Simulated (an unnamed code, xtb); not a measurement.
One start relaxed at several levels (xtb for GFN2-xTB, else the unnamed code in def2-TZVP; correlated levels with the program's default frozen cores; the unnamed code runs unrestricted): CH2N (intended: SMILES C=[N]), every atom displaced at random, sigma 0.40 A.

```xyz
4

C      0.8653     0.8492     0.1002
N     -0.3214     0.4177    -0.8421
H      0.6118    -0.8818    -0.0707
H     -1.1557    -0.3850     0.8125
```
Charge 0, spin multiplicity 2.

Bonds are judged by distance (1.2 times the sum of covalent radii, 1.32 for bridging hydrogen, 1.5 where pieces are held stiffly; atoms across a flat four-ring of two O, N, S or halogen bridges, and doubly bridged s-block atoms, are not joined).

The multiplicity alone is fixed; the levels may sit in different spatial states.

```csv
level,first stationary point,lowering from it (kcal/mol),final structure,point group,C–N bonds (Å),N–H bonds (Å),lowest mode (cm⁻¹),"rough cost (core-s, shared machine)"
GFN2-xTB,minimum,0.0,"lost C–H, C–H; formed N–H, N–H (bonds: 1 C–N, 2 H–N)",C2v,1.279,1.027,771,-
HF,"no bound minimum reached, the pieces drift apart",0.0,separated CHN + H (closest contact H···H 4.4 Å),Cs,1.145,0.983,-,20
r2SCAN,very flat minimum (lowest mode 16 cm⁻¹; its symmetry is not resolved),0.0,complex of CHN + H (closest contact H···H 3.2 Å),Cs,1.167,0.998,16,70
MP2,minimum of the loosely bound pieces,0.0,complex of CHN + H (closest contact H···H 2.8 Å),Cs,1.175,0.999,28,100
CCSD(T),not proven a minimum (small imaginary modes left: 12i cm⁻¹),0.0,separated CHN + H (closest contact H···H 3.8 Å),Cs,1.174,1.000,12i,900
```

GFN2-xTB: Another start of this set ends 35.5 kcal/mol lower at this level (the intended structure, SMILES C=[N]; C2v).
GFN2-xTB: This xTB method has no spin polarisation; the multiplicity only sets the occupations.
HF: Another start of this set ends 45.7 kcal/mol lower at this level (the intended structure, SMILES C=[N]; C2v).
HF, r2SCAN: At the end point <S²> = 0.75.
HF, r2SCAN, MP2, CCSD(T): Which piece holds the spin is not read from the run.
HF, r2SCAN, MP2, CCSD(T): Distances between the pieces and their soft modes are only loosely converged.
r2SCAN: Another start of this set ends 51.8 kcal/mol lower at this level (the intended structure, SMILES C=[N]; C2v).
MP2: Another start of this set ends 31.0 kcal/mol lower at this level (the intended structure, SMILES C=[N]; C2v).
MP2, CCSD(T): At the end point <S²> of the reference = 0.75.
CCSD(T): Another start of this set ends 12.9 kcal/mol lower at this level (bonds 1 C–N, 2 H–N; C2v).
